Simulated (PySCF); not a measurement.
The second ionisation energy along the 6p block

Calculated with PySCF 2.14 from differences of total energies of unrestricted determinants, without spin-orbit coupling. Values in eV. The last column holds reference values (NIST; (s) semi-empirical, (t) theoretical, else measured). Unmarked ones compare directly (S terms, centres of terms, or small fine structure); those marked * lie between the lowest fine-structure levels and include a spin-orbit shift.

```json
{"element": "Tl (aug-cc-pwCVTZ-PP with ECP60MDF, ECP)", "configurations": "[Xe] 4f14 5d10 6s2 → [Xe] 4f14 5d10 6s1", "LDA": "20.966", "PBE0": "20.185", "MP2 (valence)": "18.932", "SCS-MP2 (valence)": "19.047", "MP2 (valence and next inner shell)": "20.614", "CCSD(T) (valence)": "19.121", "reference": "20.428"}
{"element": "Pb (aug-cc-pwCVTZ-PP with ECP60MDF, ECP)", "configurations": "[Xe] 4f14 5d10 6s2 6p1 → [Xe] 4f14 5d10 6s2", "LDA": "13.919", "PBE0": "13.740", "MP2 (valence)": "13.409", "SCS-MP2 (valence)": "13.396", "MP2 (valence and next inner shell)": "13.640", "CCSD(T) (valence)": "13.471", "reference": "13.869"}
{"element": "Bi (aug-cc-pwCVTZ-PP with ECP60MDF, ECP)", "configurations": "[Xe] 4f14 5d10 6s2 6p2 → [Xe] 4f14 5d10 6s2 6p1", "LDA": "15.977", "PBE0": "15.822", "MP2 (valence)": "15.590", "SCS-MP2 (valence)": "15.530", "MP2 (valence and next inner shell)": "15.839", "CCSD(T) (valence)": "15.642", "reference": "16.703 *"}
{"element": "Po (aug-cc-pwCVTZ-PP with ECP60MDF, ECP)", "configurations": "[Xe] 4f14 5d10 6s2 6p3 → [Xe] 4f14 5d10 6s2 6p2", "LDA": "18.027", "PBE0": "17.926", "MP2 (valence)": "17.826", "SCS-MP2 (valence)": "17.713", "MP2 (valence and next inner shell)": "18.080", "CCSD(T) (valence)": "17.854", "reference": "19.3 ± 1.7 (s) *"}
{"element": "At (aug-cc-pwCVTZ-PP with ECP60MDF, ECP)", "configurations": "[Xe] 4f14 5d10 6s2 6p4 → [Xe] 4f14 5d10 6s2 6p3", "LDA": "18.070", "PBE0": "17.733", "MP2 (valence)": "17.299", "SCS-MP2 (valence)": "17.367", "MP2 (valence and next inner shell)": "17.526", "CCSD(T) (valence)": "17.453", "reference": "17.88 ± 0.02 (s) *"}
{"element": "Rn (aug-cc-pwCVTZ-PP with ECP60MDF, ECP)", "configurations": "[Xe] 4f14 5d10 6s2 6p5 → [Xe] 4f14 5d10 6s2 6p4", "LDA": "20.161", "PBE0": "19.859", "MP2 (valence)": "19.548", "SCS-MP2 (valence)": "19.557", "MP2 (valence and next inner shell)": "19.795", "CCSD(T) (valence)": "19.617", "reference": "18.99 ± 0.06 (t) *"}
```

For Bi, Po, At, Rn a determinant mixes LS terms or the coupling is close to jj, so these rows are model values.

"Valence" correlates the outer s and p shells and, in groups 3 to 12 and the f block, the outer d or f shell, open or full, or the next shell where the ion has no valence electron left; the wider scheme adds the next inner shell.
